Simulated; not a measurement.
Gas-phase electronic energies from the program, PBE0-D4/def2-TZVP geometries. CCSD(T)/CBS adds triple-zeta CCSD(T) − MP2 to the extrapolated MP2 energy (def2 sets, frozen cores). DFT in def2-TZVPP. Elements past krypton have def2 core potentials. For Br, Zr outer-core shells are correlated without core-valence functions, which leaves a few kJ/mol of doubt a bond. Scalar relativity is left out up to krypton. One conformer a species, not always the lowest.

Reaction (redistribution): `C[N](C)[AlH][NH2]` + `[F][Zr]([F])([F])[Br]` → `[NH2][AlH][Br]` + `C[N](C)[Zr]([F])([F])[F]`

`C[N](C)[AlH][NH2]`:

Cartesian coordinates in Å:
```
C 0.908 -1.181 -0.106
N -0.121 -0.217 -0.399
C -0.804 -0.502 -1.635
Al -0.526 1.179 0.620
N 0.358 1.479 2.124
H 1.409 -0.947 0.837
H 1.677 -1.209 -0.891
H 0.499 -2.199 -0.017
H -1.580 0.244 -1.830
H -1.289 -1.489 -1.615
H -0.115 -0.498 -2.493
H -1.688 2.151 0.171
H 1.112 0.932 2.504
H 0.158 2.257 2.731
```

`[F][Zr]([F])([F])[Br]`:

Cartesian coordinates in Å:
```
F 0.193 1.682 -0.920
Zr -0.023 0.088 0.065
F 1.142 0.123 1.547
F -1.800 -0.009 0.686
Br 0.488 -1.884 -1.378
```

`[NH2][AlH][Br]`:

Cartesian coordinates in Å:
```
N -0.421 0.747 -0.523
Al 0.329 -0.434 0.538
Br 0.676 -2.505 -0.292
H -0.623 1.699 -0.261
H -0.707 0.571 -1.472
H 0.746 -0.077 2.010
```

`C[N](C)[Zr]([F])([F])[F]`:

Z-matrix (Å, degrees):
```
Zr
F 1 1.911
N 1 2.005 2 107.7
F 1 1.911 2 115.2 3 120.2
C 1 3.048 2 128.2 3 12.7
C 1 3.047 2 87.2 3 -11.3
F 1 1.916 2 109.0 3 -116.9
H 5 1.098 1 125.8 2 41.5
H 5 1.098 1 122.1 2 -112.3
H 5 1.094 1 77.7 2 144.3
H 6 1.098 1 122.1 2 -127.8
H 6 1.094 1 77.7 2 -24.4
H 6 1.098 1 125.8 2 78.3
```

Question: Is it downhill or uphill in electronic energy at CCSD(T)/CBS, and by how much? (An estimate is asked.)

Answer: Computed: Nearly level: ΔE = -0.01 eV.

Question: What do these levels give: LDA (SPW92), BLYP-D4, ωB97M-V, PBE-QIDH, PBE, revPBE, BLYP, r2SCAN, CCSD(T)/def2-SVP, HF/def2-TZVPP, MP2/def2-QZVPP, CCSD/CBS(def2)? (Best estimate.)

Answer: The calculation gave: LDA (SPW92) 0.04, BLYP-D4 0.03, ωB97M-V 0.03, PBE-QIDH 0.00, PBE 0.01, revPBE 0.00, BLYP 0.03, r2SCAN 0.04, CCSD(T)/def2-SVP -0.12, HF/def2-TZVPP 0.07, MP2/def2-QZVPP -0.02, CCSD/CBS(def2) -0.01 eV.

Largest T1 diagnostic among the species: 0.016.

In def2-TZVPP, CCSD(T) changes the Hartree–Fock value by −0.07 eV (the triples alone add −0.00 eV) and MP2 changes it by −0.09 eV. At CCSD(T), def2-SVP lies −0.11 eV from the extrapolated value and def2-TZVPP +0.00 eV. Leaving LDA and LC-ωPBE aside and taking each functional with its dispersion term where it has one, the values, not all of them listed here, spread over 0.10 eV, from revPBE-D4 to B97M-V.

Wall times of runs on species here (5 to 14 atoms): revPBE-D4/def2-TZVPP single point (4 runs), 1.4 to 8.5 s each on 2 to 4 threads, plus one NVIDIA H100 GPU for one of the runs; LC-wPBE/def2-TZVPP single point (2 runs), 2.7 to 11 s each on 2 to 4 threads, plus one NVIDIA H100 GPU for one of the runs; wB97M-V/def2-TZVPP single point (4 runs), 7 to 13 s each on 2 to 4 threads, plus one NVIDIA H100 GPU for one of the runs; PBE0-D4/def2-TZVP vibrational analysis (4 runs), 77 s to 3 min each on 2 to 4 threads, plus one NVIDIA H100 GPU for one of the runs. They ran on various AMD EPYC, Arm Neoverse and Intel Xeon processors (where recorded). Some hosts and some GPUs were shared, and the program was a development build.
